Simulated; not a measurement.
Calculated with an electronic-structure code (gas phase, PBE0-D4/def2-TZVP geometries, no zero-point term in ΔE). CBS: MP2 limit from def2 TZ/QZ plus the TZ coupled-cluster correction, frozen cores. This one scheme is used for every species. DFT in def2-TZVPP. For Se outer-core shells are correlated without core-valence functions, which leaves a few kJ/mol of doubt a bond. Scalar relativity is left out up to krypton. One conformer a species, not always the lowest.

Reaction (formal exchange of groups at the Se–C bond): `C#CC[SeH]` + `N=C=C[SiH3]` → `N=C=C([SiH3])[SeH]` + `C#CC`

`C#CC[SeH]`:

Cartesian coordinates in Å:
```
C -1.664 -1.078 -0.757
C -0.704 -0.407 -0.496
C 0.448 0.392 -0.160
Se 0.853 0.164 1.758
H -2.515 -1.670 -0.995
H 0.255 1.448 -0.346
H 1.319 0.076 -0.734
H 2.007 1.075 1.730
```

`N=C=C[SiH3]`:

Cartesian coordinates in Å:
```
N 0.628 1.078 2.087
C 0.638 0.328 1.132
C 0.686 -0.375 0.031
Si -0.633 -0.219 -1.256
H 0.154 0.767 2.930
H 1.523 -1.054 -0.096
H -1.637 0.769 -0.786
H -0.058 0.234 -2.551
H -1.301 -1.527 -1.491
```

`N=C=C([SiH3])[SeH]`:

Cartesian coordinates in Å:
```
N 2.472 0.486 0.534
C 1.303 0.446 0.214
C 0.011 0.437 0.006
Si -1.085 -0.984 0.457
Se -0.763 2.040 -0.718
H 3.169 0.159 -0.128
H -2.085 -0.552 1.466
H -0.256 -2.091 1.002
H -1.807 -1.454 -0.754
H -0.958 1.513 -2.080
```

`C#CC`:

```xyz
7

C    -0.959   -1.102   -0.870
C    -0.282   -0.324   -0.256
C     0.535    0.615    0.485
H    -1.559   -1.792   -1.414
H     1.594    0.474    0.258
H     0.269    1.645    0.235
H     0.400    0.484    1.562
```

Question: Is it downhill or uphill in electronic energy at CCSD(T)/CBS, and by how much? (An estimate is asked.)

Answer: the program gave: Downhill: ΔE = -3.5 kcal/mol.

Question: What do these levels give: CAM-B3LYP-D4, B2PLYP, PBE0, MP2/def2-QZVPP, SCS-MP2/def2-QZVPP, CCSD/CBS(def2)? (Estimate.)

Answer: the program gave: CAM-B3LYP-D4 -3.5, B2PLYP -3.4, PBE0 -3.3, MP2/def2-QZVPP -4.4, SCS-MP2/def2-QZVPP -3.9, CCSD/CBS(def2) -3.2 kcal/mol.

Largest T1 diagnostic among the species: 0.015.

At CCSD(T), def2-SVP lies −1.8 kcal/mol from the extrapolated value and def2-TZVPP −0.1 kcal/mol. Leaving LDA and LC-ωPBE aside and taking each functional with its dispersion term where it has one, the values, not all of them listed here, spread over 0.6 kcal/mol, from BHLYP-D4 to ωB97M-V. In def2-TZVPP, CCSD(T) changes the Hartree–Fock value by −1.0 kcal/mol (the triples alone add −0.4 kcal/mol) and MP2 changes it by −1.8 kcal/mol.

Wall-clock times of runs on species here (7 to 10 atoms): LC-wPBE/def2-TZVPP single point (4 runs), 0.75 to 3.4 s each; BHLYP-D4/def2-TZVPP single point (4 runs), 0.8 to 4.3 s each; CCSD(T)/def2-SVP single point (4 runs), 0.45 to 9.5 s each; wB97M-V/def2-TZVPP single point (4 runs), 2.6 to 16 s each; PBE0-D4/def2-TZVP relaxation (4 runs), 4.9 to 58 s each; PBE0-D4/def2-TZVP vibrational analysis (4 runs), 21 s to 3.4 min each. They ran on 2 to 4 threads of Arm Neoverse V1. The hosts were shared, and the program was a development build.
